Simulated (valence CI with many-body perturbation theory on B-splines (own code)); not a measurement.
# Lv⁶⁷⁺: calculated level list

Computed by configuration interaction combined with many-body perturbation theory (CI+MBPT): three valence electrons over a frozen Dirac-Fock core [Kr] 4d10, radial functions for each j: 8 s, 8 p, 9 d, 9 f, 6 g, 3 h, 2 i, with the one-electron correlation potential Σ1, the two-electron term Σ2, the three-electron term Σ3, Breit, model QED; selected CI, second order for the rest, scaled by the run's own slope (own B-spline code, finite nucleus).

The last digits are not significant, and no measured levels were compared; by estimate large intervals hold to a few tenths of a per cent, small ones and those within an open d or f shell to about a per cent. Core correlation moves these levels by up to 13000 cm⁻¹, and in measured spectra 5 to 20 % of such shifts remained as error; rates that hang on mixing are uncertain with them. Only levels of the ground parity were solved; by the run's estimate the other parity begins above the list, which can be wrong where configurations are misplaced. The start configuration was taken from a lighter ion of the sequence.

Levels 1 to 41 of 41, with energies above the lowest level, (4f5/2^3) J=9/2. "Leading %" is the weight of the configuration and term that name the level; weights of strongly mixed levels are sums over their largest components and can fall short. In the jj column 3d3/2^4 stands for four electrons in 3d with j = 3/2.

```tsv
No.	Configuration	Term	J	E (cm⁻¹)	Leading %	g	Second component	Leading jj
1	4f3	4I°	9/2	0	53	0.823	37 % 4f3 2H°	4f5/2^3 (99 %)
2	4f3	2D°	3/2	87721	46	0.819	29 % 4f3 4F°	4f5/2^3 (99 %)
3	4f3	2F°	5/2	145880	42	0.819	36 % 4f3 4G°	4f5/2^3 (99 %)
4	4f3	4I°	11/2	416660	84	0.975	15 % 4f3 2H°	4f5/2^2 4f7/2 (100 %)
5	4f3	2G°	9/2	459180	35	0.981	34 % 4f3 4I°	4f5/2^2 4f7/2 (99 %)
6	4f3	2K°	13/2	493210	62	0.983	23 % 4f3 4I°	4f5/2^2 4f7/2 (99 %)
7	4f3	4F°	5/2	495440	62	1.001	24 % 4f3 2D°	4f5/2^2 4f7/2 (100 %)
8	4f3	2G°	7/2	498610	54	0.975	24 % 4f3 4G°	4f5/2^2 4f7/2 (100 %)
9	4f3	4F°	3/2	499040	34	1.218	33 % 4f3 4S°	4f5/2^2 4f7/2 (100 %)
10	4f3	2L°	15/2	531120	56	0.995	37 % 4f3 2K°	4f5/2^2 4f7/2 (99 %)
11	4f3	4G°	7/2	542230	54	1.063	22 % 4f3 2F°	4f5/2^2 4f7/2 (99 %)
12	4f3	4D°	5/2	563000	38	1.064	30 % 4f3 2D°	4f5/2^2 4f7/2 (99 %)
13	4f3	4D°	1/2	563670	67	0.202	33 % 4f3 2P°	4f5/2^2 4f7/2 (100 %)
14	4f3	4D°	3/2	564350	41	1.024	38 % 4f3 2D°	4f5/2^2 4f7/2 (99 %)
15	4f3	2I°	11/2	565940	45	1.022	43 % 4f3 2H°	4f5/2^2 4f7/2 (100 %)
16	4f3	2H°	9/2	605170	40	1.040	35 % 4f3 2G°	4f5/2^2 4f7/2 (97 %)
17	4f3	2F°	7/2	744470	48	1.156	28 % 4f3 4D°	4f5/2^2 4f7/2 (95 %)
18	4f3	4I°	13/2	864320	77	1.058	21 % 4f3 2K°	4f5/2 4f7/2^2 (99 %)
19	4f3	2H°	9/2	912120	41	1.062	36 % 4f3 4F°	4f5/2 4f7/2^2 (100 %)
20	4f3	4I°	15/2	923460	44	1.068	36 % 4f3 2L°	4f5/2 4f7/2^2 (97 %)
21	4f3	2H°	11/2	924560	61	1.097	22 % 4f3 4G°	4f5/2 4f7/2^2 (99 %)
22	4f3	4F°	7/2	928600	54	1.073	39 % 4f3 2G°	4f5/2 4f7/2^2 (100 %)
23	4f3	4S°	3/2	941470	43	1.296	28 % 4f3 2D°	4f5/2 4f7/2^2 (100 %)
24	4f3	4G°	9/2	967470	55	1.115	25 % 4f3 2H°	4f5/2 4f7/2^2 (99 %)
25	4f3	2D°	5/2	968070	65	1.159	24 % 4f3 4F°	4f5/2 4f7/2^2 (99 %)
26	4f3	2P°	1/2	989970	67	0.435	33 % 4f3 4D°	4f5/2 4f7/2^2 (100 %)
27	4f3	2I°	11/2	991230	40	1.065	31 % 4f3 2H°	4f5/2 4f7/2^2 (99 %)
28	4f3	2I°	13/2	993770	83	1.041	17 % 4f3 2K°	4f5/2 4f7/2^2 (100 %)
29	4f3	2L°	17/2	1002800	100	1.047		4f5/2 4f7/2^2 (100 %)
30	4f3	2D°	3/2	1015500	45	0.992	42 % 4f3 4D°	4f5/2 4f7/2^2 (99 %)
31	4f3	2F°	5/2	1029600	46	0.956	29 % 4f3 4D°	4f5/2 4f7/2^2 (100 %)
32	4f3	4D°	7/2	1043700	49	1.228	26 % 4f3 2F°	4f5/2 4f7/2^2 (96 %)
33	4f3	2G°	9/2	1080100	67	1.044	28 % 4f3 2H°	4f5/2 4f7/2^2 (98 %)
34	4f3	2G°	7/2	1115100	50	1.021	41 % 4f3 2F°	4f5/2 4f7/2^2 (98 %)
35	4f3	2F°	5/2	1222900	74	0.924	19 % 4f3 2D°	4f5/2 4f7/2^2 (95 %)
36	4f3	4I°	15/2	1334700	48	1.110	44 % 4f3 2K°	4f7/2^3 (98 %)
37	4f3	2G°	9/2	1378000	49	1.122	29 % 4f3 4F°	4f7/2^3 (99 %)
38	4f3	2H°	11/2	1407400	50	1.123	36 % 4f3 4G°	4f7/2^3 (99 %)
39	4f3	2D°	3/2	1415400	42	1.112	39 % 4f3 2P°	4f7/2^3 (100 %)
40	4f3	2D°	5/2	1503500	45	1.077	37 % 4f3 2F°	4f7/2^3 (95 %)
41	4f3	2F°	7/2	1551100	60	1.115	19 % 4f3 2G°	4f7/2^3 (97 %)
```

The ionisation energy to 4f2 3H_4 of the next ion comes out as 4657.7 eV. All 41 levels together are meant to be complete up to 1613100 cm⁻¹.

The calculation behind this needed 79 s on one thread of Intel Xeon at 2.3 GHz. The host was shared with other jobs, which can slow a run.
